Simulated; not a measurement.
The numbers below are computed, except where a source is named.
Q: Species: Rn. Configuration: [Rn] (the NIST ground configuration). Code: a radial shooting solver on a logarithmic mesh with Libxc functionals. Model: scalar-relativistic Kohn-Sham, BP86, spin-polarised, spherical densities, finite nucleus; Fermi nuclear charge, rms radius 5.6915 fm. Some entries of the table are withheld. Estimate them.

orbital  occ.  eigenvalue (eV)  <1/r> (bohr^-1)
1s          2        -98562.75            109.2
2s          2        -17949.74            25.70
2p          6        -15227.86            22.18
3s          2        -4402.549            9.516
3p          6        -3632.433              (1)
3d         10              (2)            7.949
4s          2        -1049.560            4.123
4p          6        -797.2874              (3)
4d         10        -519.5210            3.318
4f         14        -216.8535            2.951
5s          2        -201.5819            1.791
5p          6        -127.9108            1.544
5d         10         -46.3724            1.221
6s          2         -21.9857           0.6956
6p          6          -7.8332           0.5159

A: 
(1) 3p <1/r> (bohr^-1): 8.506
(2) 3d eigenvalue (eV): -2892.500
(3) 4p <1/r> (bohr^-1): 3.680

Time and hardware: the calculation behind this took 0.36 s on one thread (processor not recorded).
